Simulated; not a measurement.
An input meant for [Cu(NH3)3F]+ (CuN3FH9⁺) (charge 1, doublet; with a point charge).

```yaml
crystal:
  periodic: [true, true, true]
  atoms:
    - {symbol: Cu, position_ang: [0.002102, -0.303194, -0.000901]}
    - {symbol: N, position_ang: [2.036316, -0.593774, -0.025487]}
    - {symbol: H, position_ang: [2.582508, -0.278047, -0.839838]}
    - {symbol: H, position_ang: [1.931611, -1.625214, -0.078400]}
    - {symbol: H, position_ang: [2.579350, -0.368783, 0.820607]}
    - {symbol: N, position_ang: [-0.002122, 1.750521, 0.035061]}
    - {symbol: H, position_ang: [-0.777182, 2.145865, 0.589007]}
    - {symbol: H, position_ang: [-0.101295, 2.150331, -0.911730]}
    - {symbol: H, position_ang: [0.862094, 2.157965, 0.423020]}
    - {symbol: N, position_ang: [-2.032657, -0.595826, 0.012006]}
    - {symbol: H, position_ang: [-2.602014, -0.262132, -0.779026]}
    - {symbol: H, position_ang: [-2.551485, -0.390649, 0.878036]}
    - {symbol: H, position_ang: [-1.929462, -1.625900, -0.064417]}
    - {symbol: F, position_ang: [0.002225, -2.161181, -0.057927]}
basis:
  gaussian: {orbitals: def2-SVPD, point_charges: [{charge: 2.00, position_ang: [6.055, -0.855, -0.849]}]}
total_charge: 1
magnetization: {spin_polarized: true, initial_magnetization: 1}
hamiltonian: {xc: {name: CAM-B3LYP}, dispersion: d4}
output: {forces: true}
```

```sh
$ dft run in.yaml --threads 4 --pin off --events-out ev --progress --plain --max-ram 4787MiB
```

Shortened log:

```
Error: YAML parse error: error: line 2 column 3: crystal: missing field `lattice` (a structure is typed as `lattice` and `atoms`, a molecule's as `atoms` in Å alone, or read from a run's directory, `checkpoint`)
 --> <input>:2:3
  |
1 | crystal:
2 |   periodic: [true, true, true]
  |   ^ crystal: missing field `lattice` (a structure is typed as `lattice` and `atoms`, a molecule's as `atoms` in Å alone, or read from a run's directory, `checkpoint`)
3 |   atoms:
4 |     - {symbol: Cu, position_ang: [0.002102, -0.303194, -0.000901]}
  |
```

In this input the species is marked periodic without a cell. The program refused the input.

Run time: the calculation behind this (14 atoms in its input) lasted 0.05 s of wall time on 4 threads of Arm Neoverse V1. The host was shared, so the time is rough. The program was a development build.
